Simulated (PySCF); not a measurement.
Choosing a molecule for a target property.

Each SMILES stands for a single optimised conformer of the isolated species, non-relativistic unless stated; the electronic structure was computed with PySCF and density fitting.

Dipoles, sizes and rotational constants follow the conformer. The torsions of the flexible species, by atom-mapped SMILES:
- `[CH3:1][O:2][SiH2:3][O:4][CH2:5][CH:6]1[CH2:7][CH2:8]1`: C1–O2–Si3–O4 63°, O2–Si3–O4–C5 63°, Si3–O4–C5–C6 81°, O4–C5–C6–C7 75°
- `[CH3:1][CH2:2][C@H:3]([F:4])[c:5]1[cH:6][cH:7][cH:8][cH:9][cH:10]1`: C1–C2–C3–F4 61°, C2–C3–C5–C6 -71°
- `[CH:1]#[C:2][C@@H:3]([CH2:4][CH3:5])[CH2:6][SeH:7]`: C2–C3–C4–C5 -61°, C2–C3–C6–Se7 61°, H–Se7–C6–C3 71°
- `[CH2:1]=[CH:2][C@H:3]([F:4])[CH2:5][CH3:6]`: C1–C2–C3–F4 4°, C2–C3–C5–C6 -179°
- `[F:1][C:2]([F:3])([F:4])[c:5]1[cH:6][cH:7][cH:8][n:9][cH:10]1`: F1–C2–C5–C6 91°
- `[CH3:1][CH2:2][C@@H:3]1[CH2:4][C@H:5]1[F:6]`: C1–C2–C3–C4 -82°

Question: Wanted: HOMO energy between -9.7 eV and -9.2 eV (wB97X-D/def2-SVPD) and electronic spatial extent ⟨r²⟩ about the centre of nuclear charge below 1570 bohr² (wB97X-D/def2-SVPD), at PBE0-D3(BJ)/def2-SVP geometries. Which candidate meets both?
A. `FC(F)(F)c1cccnc1`
B. `C#C[C@@H](CC)C[SeH]`
C. `C=C[C@H](F)CC`
D. `CO[SiH2]OCC1CC1`
E. `CC[C@H](F)C1=CC=CC=C1`

Answer: C. Computed values:
```
              species  HOMO energy  electronic spatial extent ⟨r²⟩ about the centre of nuclear charge
      CO[SiH2]OCC1CC1    -10.00 eV                                                         1720 bohr²
     FC(F)(F)c1cccnc1     -9.87 eV                                                         1337 bohr²
        C=C[C@H](F)CC     -9.50 eV                                                          703 bohr²
CC[C@H](F)C1=CC=CC=C1     -8.96 eV                                                         1534 bohr²
  C#C[C@@H](CC)C[SeH]     -8.36 eV                                                         1600 bohr²
```

Question: Wanted: static isotropic polarisability between 62 au and 102 au (wB97X-D/def2-SVPD) and lowest singlet excitation above 7.7 eV (TDDFT wB97X-D/def2-SVPD), at PBE0-D3(BJ)/def2-SVP geometries. Which candidate meets both?
A. `CC[C@H](F)C1=CC=CC=C1`
B. `CO[SiH2]OCC1CC1`
C. `F[C@H]1[C@H](CC)C1`
D. `C=C[C@H](F)CC`
E. `C#C[C@@H](CC)C[SeH]`

Answer: B. Computed values:
```
              species  static isotropic polarisability  lowest singlet excitation
   F[C@H]1[C@H](CC)C1                          59.8 au                    8.17 eV
        C=C[C@H](F)CC                          63.8 au                    7.50 eV
      CO[SiH2]OCC1CC1                          90.8 au                    7.89 eV
  C#C[C@@H](CC)C[SeH]                          99.5 au                    4.91 eV
CC[C@H](F)C1=CC=CC=C1                         103.6 au                    5.43 eV
```

Run times: 6 timed runs behind this (TDDFT wB97X-D/def2-SVPD; inputs of 14 to 21 atoms) needed 31 s to 6.4 min of wall time each (median 2.7 min), on one thread of various Intel Xeon processors (where recorded). Some hosts were shared, so the times are rough.
